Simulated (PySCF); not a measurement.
PySCF input (M06-2X/def2-TZVPD):

```python
from pyscf import gto, scf, dft

mol = gto.M(
    atom='''
    Si    1.20246624   -0.33920449   -0.22124673
    O     1.75137592   -0.10526372   -1.62564756
    Br   -0.88130099    0.15974207    0.46007527
    ''',
    basis='def2-tzvpd',
    charge=-1,
    spin=0,
    verbose=4,
)

mf = dft.RKS(mol, xc='m062x').density_fit(auxbasis='def2-universal-jkfit')
mf.grids.level = 4
mf.conv_tol = 1e-9
mf.max_cycle = 100
mf.max_memory = 1500
mf.kernel()
if not mf.converged:
    mf = mf.newton()
    mf.kernel(mf.make_rdm1())
mf.analyze()
```

Output:

```
PySCF version 2.14.0

[INPUT] verbose = 4
[INPUT] num. atoms = 3
[INPUT] num. electrons = 58
[INPUT] charge = -1
[INPUT] spin (= nelec alpha-beta = 2S) = 0
[INPUT] symmetry False subgroup None
[INPUT] Mole.unit = angstrom
[INPUT] Symbol           X                Y                Z      unit          X                Y                Z       unit  Magmom
[INPUT]  1 Si     1.202466240000  -0.339204490000  -0.221246730000 AA    2.272331867636  -0.641003586323  -0.418095725656 Bohr   0.0
[INPUT]  2 O      1.751375920000  -0.105263720000  -1.625647560000 AA    3.309620829958  -0.198919601653  -3.072028663467 Bohr   0.0
[INPUT]  3 Br    -0.881300990000   0.159742070000   0.460075270000 AA   -1.665417504408   0.301868762871   0.869416256985 Bohr   0.0

nuclear repulsion = 198.144857112761
number of shells = 48
number of NR pGTOs = 236
number of NR cGTOs = 140
basis = def2-tzvpd
ecp = {}

******** <class 'pyscf.df.df_jk.DFRKS'> ********
method = DFRKS
initial guess = minao
damping factor = 0
level_shift factor = 0
DIIS = <class 'pyscf.scf.diis.CDIIS'>
diis_start_cycle = 1
diis_space = 8
diis_damp = 0
SCF conv_tol = 1e-09
SCF conv_tol_grad = None
SCF max_cycles = 100
direct_scf = False
XC library pyscf.dft.libxc version 7.1.2
    S. Lehtola, C. Steigemann, M. J. T. Oliveira, and M. A. L. Marques,  SoftwareX 7, 1–5 (2018)
XC functionals = m062x
    Y. Zhao and D. G. Truhlar,  Theor. Chem. Acc. 120, 215 (2008)
    Y. Zhao and D. G. Truhlar,  Theor. Chem. Acc. 120, 215 (2008)
radial grids:
    Treutler-Ahlrichs [JCP 102, 346 (1995); DOI:10.1063/1.469408] (M4) radial grids

becke partition: Becke, JCP 88, 2547 (1988); DOI:10.1063/1.454033
pruning grids: <function nwchem_prune>
grids dens level: 4
symmetrized grids: False
atomic radii adjust function: <function treutler_atomic_radii_adjust>
small_rho_cutoff = 0
Set gradient conv threshold to 3.16228e-05
Initial guess from minao.
tot grids = 87368
******** <class 'pyscf.df.df.DF'> ********
auxbasis = def2-universal-jkfit
init E= -2937.98869606117
  HOMO = -0.226545271909806  LUMO = -0.0707273629146883  gap/eV = 4.24002
cycle= 1 E= -2938.82761695628  delta_E= -0.839  |g|= 0.947  |ddm|= 1.77
  HOMO = 0.0829833055070929  LUMO = 0.121296877269672  gap/eV = 1.04257
cycle= 2 E= -2937.93565149369  delta_E= 0.892  |g|= 2.19  |ddm|= 6.52
  HOMO = -0.0550370026462161  LUMO = 0.125361409248017  gap/eV = 4.90889
cycle= 3 E= -2939.01764981302  delta_E= -1.08  |g|= 0.106  |ddm|= 5.95
[...]
cycle= 11 E= -2939.02179508566  delta_E= -5.02e-10  |g|= 8.42e-06  |ddm|= 6.37e-05
  HOMO = -0.0644117737533847  LUMO = 0.123432461868312  gap/eV = 5.11150
Extra cycle  E= -2939.02179508568  delta_E= -2.59e-11  |g|= 5.54e-06  |ddm|= 2.7e-05
converged SCF energy = -2939.02179508568
**** SCF Summaries ****
Total Energy =                       -2939.021795085684062
Nuclear Repulsion Energy =             198.144857112760548
One-electron Energy =                -4495.059073875046124
Two-electron Energy =                 1357.892421676601316
Two-electron Coulomb Energy =         1479.019429751161169
DFT Exchange-Correlation Energy =     -121.127008074559967
HOMO-LUMO gap [eV] =                     5.111502007133816
**** MO energy ****
MO #1   energy= -485.183499276265  occ= 2
MO #2   energy= -66.817125135419   occ= 2
MO #3   energy= -63.169461376694   occ= 2
MO #4   energy= -56.987548791384   occ= 2
MO #5   energy= -56.9871758431442  occ= 2
MO #6   energy= -56.986906785629   occ= 2
MO #7   energy= -19.3808394228231  occ= 2
MO #8   energy= -8.83574554935777  occ= 2
MO #9   energy= -6.65555123820472  occ= 2
MO #10  energy= -6.65367137692742  occ= 2
MO #11  energy= -6.65273726117111  occ= 2
MO #12  energy= -5.35559853500991  occ= 2
MO #13  energy= -3.66447371120993  occ= 2
MO #14  energy= -3.66444545241438  occ= 2
MO #15  energy= -3.66117787837064  occ= 2
MO #16  energy= -2.68947218262641  occ= 2
MO #17  energy= -2.68879149946669  occ= 2
MO #18  energy= -2.68794915253378  occ= 2
MO #19  energy= -2.68626745137365  occ= 2
MO #20  energy= -2.68618983929989  occ= 2
MO #21  energy= -0.834735450802299 occ= 2
MO #22  energy= -0.677724277312329 occ= 2
MO #23  energy= -0.327097256925427 occ= 2
MO #24  energy= -0.237422939643538 occ= 2
MO #25  energy= -0.206928637177798 occ= 2
MO #26  energy= -0.206034798749495 occ= 2
MO #27  energy= -0.172659628332702 occ= 2
MO #28  energy= -0.168774831036862 occ= 2
MO #29  energy= -0.0644117737533847 occ= 2
MO #30  energy= 0.123432461868312  occ= 0
MO #31  energy= 0.146799039115531  occ= 0
MO #32  energy= 0.150425882238361  occ= 0
MO #33  energy= 0.164728041736842  occ= 0
MO #34  energy= 0.16862487516648   occ= 0
MO #35  energy= 0.211483128840513  occ= 0
MO #36  energy= 0.214273849305708  occ= 0
MO #37  energy= 0.234173250918416  occ= 0
MO #38  energy= 0.241265190257374  occ= 0
MO #39  energy= 0.258652161565983  occ= 0
MO #40  energy= 0.266619820237298  occ= 0
MO #41  energy= 0.284600312570201  occ= 0
MO #42  energy= 0.3087278987601    occ= 0
MO #43  energy= 0.312437358073153  occ= 0
MO #44  energy= 0.322675935473047  occ= 0
MO #45  energy= 0.345803195346294  occ= 0
MO #46  energy= 0.354856792018648  occ= 0
MO #47  energy= 0.356196298803975  occ= 0
MO #48  energy= 0.36085826389442   occ= 0
MO #49  energy= 0.36500230672174   occ= 0
MO #50  energy= 0.394626585064311  occ= 0
MO #51  energy= 0.416280025519474  occ= 0
MO #52  energy= 0.460424913325383  occ= 0
MO #53  energy= 0.485264927956043  occ= 0
MO #54  energy= 0.510030251618728  occ= 0
MO #55  energy= 0.529851025524399  occ= 0
MO #56  energy= 0.538332422816782  occ= 0
MO #57  energy= 0.573143614653887  occ= 0
MO #58  energy= 0.588578060433896  occ= 0
MO #59  energy= 0.601450874303895  occ= 0
MO #60  energy= 0.621362497467452  occ= 0
MO #61  energy= 0.652499311828627  occ= 0
MO #62  energy= 0.653379098034212  occ= 0
MO #63  energy= 0.667524492291417  occ= 0
MO #64  energy= 0.687939061930824  occ= 0
MO #65  energy= 0.698758633805109  occ= 0
MO #66  energy= 0.732755283784438  occ= 0
MO #67  energy= 0.74022403129504   occ= 0
MO #68  energy= 0.763747836493611  occ= 0
MO #69  energy= 0.773595277299156  occ= 0
MO #70  energy= 0.778819378832579  occ= 0
MO #71  energy= 0.819435910259232  occ= 0
MO #72  energy= 0.844866726006319  occ= 0
MO #73  energy= 0.91905574412413   occ= 0
MO #74  energy= 0.987538538157629  occ= 0
MO #75  energy= 1.0564632587017    occ= 0
MO #76  energy= 1.07310553052791   occ= 0
MO #77  energy= 1.18756967755852   occ= 0
MO #78  energy= 1.23374052472913   occ= 0
MO #79  energy= 1.23948261570109   occ= 0
MO #80  energy= 1.2751449665031    occ= 0
MO #81  energy= 1.27518652304529   occ= 0
MO #82  energy= 1.30270298738098   occ= 0
MO #83  energy= 1.3168928243655    occ= 0
MO #84  energy= 1.34301864448316   occ= 0
MO #85  energy= 1.37698969732195   occ= 0
MO #86  energy= 1.38617814324763   occ= 0
MO #87  energy= 1.43306945572774   occ= 0
MO #88  energy= 1.45262813606964   occ= 0
MO #89  energy= 1.4757722295389    occ= 0
MO #90  energy= 1.64461793414043   occ= 0
MO #91  energy= 1.67524741182522   occ= 0
MO #92  energy= 1.679786470806     occ= 0
MO #93  energy= 1.72355414105942   occ= 0
MO #94  energy= 1.73072124923381   occ= 0
MO #95  energy= 1.74659619216092   occ= 0
MO #96  energy= 1.74783835760411   occ= 0
MO #97  energy= 1.75353825815193   occ= 0
MO #98  energy= 1.78219802469126   occ= 0
MO #99  energy= 1.79513773127846   occ= 0
MO #100 energy= 1.81963598819541   occ= 0
MO #101 energy= 1.90126166618311   occ= 0
MO #102 energy= 1.91808720723862   occ= 0
MO #103 energy= 1.96083804298944   occ= 0
MO #104 energy= 1.9965045947284    occ= 0
MO #105 energy= 2.00797929949162   occ= 0
MO #106 energy= 2.02624368434722   occ= 0
MO #107 energy= 2.13099593483781   occ= 0
[...]
```

This state (charge -1, singlet) is run at the relaxed geometry of the species with charge 0 and multiplicity 2.
